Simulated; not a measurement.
The numbers below are computed, except where a source is named.
Species: Al+. Configuration: [Ne] 3s2. Level of theory: non-relativistic Kohn-Sham, LDA (Slater exchange, VWN5 correlation), spin-polarised, spherical densities, point nucleus (a radial shooting solver on a logarithmic mesh with Libxc functionals).

Normalised radial functions P(r) = r R(r), r in bohr:

```
   r/bohr * 3p (the largest magnitude, 0.622, reaches the edge; | marks zero)
  0.01341                             *
  0.01719                             *
  0.02203                             *
  0.02823                             *
  0.03617                             |*
  0.04635                             |*
   0.0594                             | *
  0.07612                             |  *
  0.09754                             |   *
    0.126                             |    *
   0.1615                             |      *
   0.2069                             |        *
   0.2651                             |          *
   0.3398                             |          *
   0.4354                             |          *
   0.5579                             |       *
    0.715                             |  *
   0.9162                         *   |
    1.184                 *           |
    1.517         *                   |
    1.944    *                        |
    2.491  *                          |
    3.192     *                       |
     4.09            *                |
    5.241                    *        |
    6.716                         *   |
    8.606                            *|
```

3p (empty): eigenvalue -9.161 eV, 1 radial node at r = 0.811 bohr, <r> = 2.88 bohr, 90 % of the charge inside 4.42 bohr.

Cost: the calculation behind this took 1.1 s on one thread (processor not recorded).
